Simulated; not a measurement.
Someone proposes this structure and relaxes it. Sn2H2, start arrangement: both ligands on one centre, atom Sn1.

```xyz
4

Sn     0.0000     0.0000    -0.2700
Sn     0.0000     0.0000     2.5100
H      1.4722     0.0000    -1.1200
H     -1.4722     0.0000    -1.1200
```
Charge 0, spin multiplicity 1.

Q: Where does a relaxation with PBE/def2-TZVP with def2 ECPs, restricted take it?

A: After 6 energy evaluations the energy has fallen by 2.68 kcal/mol and the network of the start is kept, and the end is planar, 3 bonds (1 Sn with 1 neighbour, 1 Sn with 3 neighbours). The end point (C2v): minimum.

Final geometry:
```xyz
4

Sn     0.0000     0.0000    -0.1470
Sn     0.0000     0.0000     2.5307
H      1.3791     0.0000    -1.1919
H     -1.3791     0.0000    -1.1919
```

Another start of this set ends 19.9 kcal/mol lower at this level (three-dimensional, 5 bonds (2 H with 2 neighbours, 2 Sn with 3 neighbours); C2v). Spin–orbit coupling is left out, which matters for heavy atoms. Bonds are judged by distance (1.2 times the sum of covalent radii, 1.32 for bridging hydrogen, 1.5 where pieces are held stiffly; atoms across a flat four-ring of two O, N, S or halogen bridges, and doubly bridged s-block atoms, are not joined).
